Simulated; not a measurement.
Reactions of `O[SiH](O)[Si](F)(Cl)Cl`.

Program: an electronic-structure code. Geometries: PBE0-D4/def2-TZVP. ΔE: electronic, gas phase. CCSD(T)/CBS adds triple-zeta CCSD(T) − MP2 to the extrapolated MP2 energy (def2 sets, frozen cores). This one scheme is used for every species. Functionals use def2-TZVPP. For Ge outer-core shells are correlated without core-valence functions, which leaves a few kJ/mol of doubt a bond. Scalar relativity is left out up to krypton. One conformer a species, not always the lowest.

| reaction | ωB97X-V (kJ/mol) | CCSD(T)/CBS(def2) (kJ/mol) |
| --- | --- | --- |
| `O[SiH](O)[Si](F)(Cl)Cl` + CH₃OH → `CO[Si](F)(Cl)Cl` + `O[SiH2]O` | -130 | -134 |
| `O[SiH](O)[Si](F)(Cl)Cl` + H–F → `F[Si](F)(Cl)Cl` + `O[SiH2]O` | -159 | -159 |
| `O[SiH](O)[Si](F)(Cl)Cl` + `CN[SiH2]F` → `CN([SiH2]F)[SiH](O)O` + `F[SiH](Cl)Cl` | -89 | -94 |
| `O[SiH](O)[Si](F)(Cl)Cl` + `S[SiH2]Cl` → `F[Si](Cl)(Cl)S[SiH2]Cl` + `O[SiH2]O` | -75 | -81 |
| `O[SiH](O)[Si](F)(Cl)Cl` + `[OH][GeH3]` → `F[Si](Cl)(Cl)[O][GeH3]` + `O[SiH2]O` | -151 | -156 |
| `O[SiH](O)[Si](F)(Cl)Cl` → `O[Si]O` + `F[SiH](Cl)Cl` | 122 | 112 |
| `O[SiH](O)[Si](F)(Cl)Cl` + H₂ → `O[SiH2][Si](F)(Cl)Cl` + H₂O | 85 | 84 |
| `O[SiH](O)[Si](F)(Cl)Cl` + `N=C=O` → `O=C=N[Si](F)(Cl)Cl` + `O[SiH2]O` | -110 | -114 |
| `O[SiH](O)[Si](F)(Cl)Cl` + CH₃SH → `CS[Si](F)(Cl)Cl` + `O[SiH2]O` | -77 | -82 |

Largest T1 diagnostic: 0.018, for `N=C=O`.

Wall-clock times of runs on species here: PBE0-D4/def2-TZVP vibrational analysis (18 runs), 0.15 s to 3.4 min each. They ran on 2 to 4 threads of various AMD EPYC, Arm Neoverse and Intel Xeon processors (where recorded), plus one NVIDIA H100 GPU for 2 of the runs. Some shared hosts and GPUs; development build.
